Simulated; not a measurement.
## Relative stability

The two ends of one reaction step of CH4BClO, singlet (PBE0-D4/def2-TZVP).

A:

B1  (0.312, -1.222, -0.191)
Cl2  (1.287, -2.611, 0.258)
O3  (0.484, -0.084, 0.484)
C4  (-0.262, 1.081, 0.184)
H5  (-0.960, 0.908, -0.639)
H6  (-0.476, -1.330, -1.084)
H7  (-0.816, 1.379, 1.075)
H8  (0.431, 1.879, -0.086)
(Å)

B:

```xyz
8
angstrom
B -0.6632 -0.6736 0.6241
Cl 1.6709 -0.6485 -2.2425
O -1.1153 0.2558 1.4489
C -0.1600 0.7486 0.4112
H 0.9113 -0.3821 -1.2329
H -0.7905 -1.8355 0.4476
H -0.6260 1.4301 -0.2948
H 0.7729 1.1051 0.8385
```

Computed with an electronic-structure code (basis: def2-TZVPP); correlated methods freeze the cores. B3LYP uses VWN-RPA correlation.

**Question.** Which structure is lower at CCSD(T), and by how much? (Judge from chemistry; the value comes from the calculation.)

**Answer.** Computed: A, by 2.533 eV (electronic energy, against the other). By their contacts, A is CH₄BClO ([CH3][O][BH][Cl]) and B is a complex of CH₃BO ([BH]1[CH2][O]1) + HCl.

All methods give the same order:

```
      method  E(B) − E(A) (eV)
       SPW92             2.576
      PBE-D4             2.403
     BLYP-D4             2.417
   r2SCAN-D4             2.527
      B97M-V             2.511
     PBE0-D4             2.549
    B3LYP-D4             2.544
  r2SCAN0-D4             2.628
    BHLYP-D4             2.725
CAM-B3LYP-D4             2.600
     wB97X-V             2.554
     wB97M-V             2.531
      B2PLYP             2.546
    PBE-QIDH             2.629
  RPA on PBE             2.456
          HF             2.823
         MP2             2.546
        CCSD             2.575
     CCSD(T)             2.533
```

The T1 diagnostic stays at or below 0.014.

Labels in which every atom is bracketed show which atoms are joined, not bond orders.

For scale, one of the runs: CCSD(T)/def2-TZVPP, 191 basis functions, launched by `dft run in.yaml --threads 2 --pin off --events-out ev --progress --plain --max-ram 4352MiB`. Time: 67 s of wall clock on 2 CPU threads of an Arm Neoverse V1; the host was shared. Peak host memory: 2.1 GiB.
